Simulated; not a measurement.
Results of a calculation; reference values are marked as such.
Fr3+, configuration [Hg] 6p4.

Level of theory: scalar-relativistic Kohn-Sham, BLYP, spin-polarised, spherical densities, point nucleus; open shells are filled with parallel spins first (spin-orbit coupling, left out, can overturn this in heavy ions) (a radial shooting solver on a logarithmic mesh with Libxc functionals).

Energy parts (eV):
| part | energy |
|---|---|
| total | -660085.03 |
| kinetic | 760670.58 |
| electron-nucleus | -1656389.17 |
| Hartree | 247284.57 |
| exchange-correlation | -11651.02 |

Orbitals (lengths in bohr, moments of r in powers of bohr):
orbital	occ.	eigenvalue (eV)	<r^4>
1s up	1	-101457.5	2.615e-07
1s down	1	-101457.4	2.615e-07
2s up	1	-18583.22	0.00003680
2s down	1	-18583.20	0.00003680
2p up	3	-15705.61	0.00003193
2p down	3	-15705.56	0.00003193
3s up	1	-4604.739	0.001307
3s down	1	-4604.701	0.001307
3p up	3	-3794.189	0.001506
3p down	3	-3794.147	0.001506
3d up	5	-3032.051	0.001158
3d down	5	-3032.011	0.001158
4s up	1	-1134.937	0.02741
4s down	1	-1134.874	0.02741
4p up	3	-869.7769	0.03739
4p down	3	-869.7100	0.03738
4d up	5	-583.1589	0.04837
4d down	5	-583.0849	0.04836
4f up	7	-272.0063	0.06420
4f down	7	-271.9261	0.06416
5s up	1	-249.5700	0.5572
5s down	1	-249.3977	0.5568
5p up	3	-171.1988	0.9407
5p down	3	-171.0283	0.9368
5d up	5	-85.1656	2.295
5d down	5	-84.8609	2.249
6s up	1	-55.0515	15.16
6s down	1	-53.7751	15.07
6p up	3	-37.2871	33.51
6p down	1	-35.8766	34.79

The highest occupied level is 6p down at -35.877 eV. For comparison, the ionisation energy in NIST's Atomic Spectra Database is 39 eV (theoretical). In exact Kohn-Sham theory the highest level is minus the ionisation energy, but local and semilocal functionals leave it too shallow, through self-interaction and a potential that decays too fast; potentials with the right tail come closer. Summed over all electrons, <r^2> = 50.11 bohr^2, which gives a Langevin (diamagnetic) susceptibility term of -39.7 x 10^-6 cm^3/mol.

Timing: the run behind this took 0.47 s (wall time) on one thread (processor not recorded).
